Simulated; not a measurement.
Results of a calculation; reference values are marked as such.
Question: Mean orbital radii <r> (bohr) of neutral californium, [Rn] 5f10 7s2, of relativity; Dirac values are averaged over j with weights 2j + 1. Spin-unpolarised spherical Kohn-Sham, PBE, point nucleus unless stated (finite: rms radius 5.8435 fm), a radial shooting solver on a logarithmic mesh with Libxc functionals. A level marked "c x" has the speed of light scaled by that factor and shares open shells by 2j + 1; other Dirac levels either fill j = l - 1/2 first or share by 2j + 1.

| shell | non-rel. |
|---|---|
| 3d | 0.1305 |
| 4s | 0.3366 |
| 4p | 0.3349 |
| 4d | 0.3287 |
| 4f | 0.3110 |
| 5s | 0.6831 |
| 5p | 0.7082 |
| 5d | 0.7760 |
| 6s | 1.563 |
| 6p | 1.774 |
| 5f | 1.086 |
| 7s | 4.686 |

Give the values at the level "Dirac, 2j+1 shares, finite nucleus".

Answer: 
shell  Dirac, 2j+1 shares, finite nucleus  change of magnitude (%)
3d                                 0.1278                    -2.07
4s                                 0.2887                   -14.21
4p                                 0.3112                    -7.05
4d                                 0.3248                    -1.17
4f                                 0.3162                    +1.67
5s                                 0.5902                   -13.59
5p                                 0.6627                    -6.43
5d                                 0.7747                    -0.16
6s                                  1.306                   -16.39
6p                                  1.649                    -7.02
5f                                  1.212                   +11.54
7s                                  3.943                   -15.85

Time and hardware: of two timed runs behind this, the shorter took 0.1 s of wall time and the longer 0.15 s, on one thread (processor not recorded).
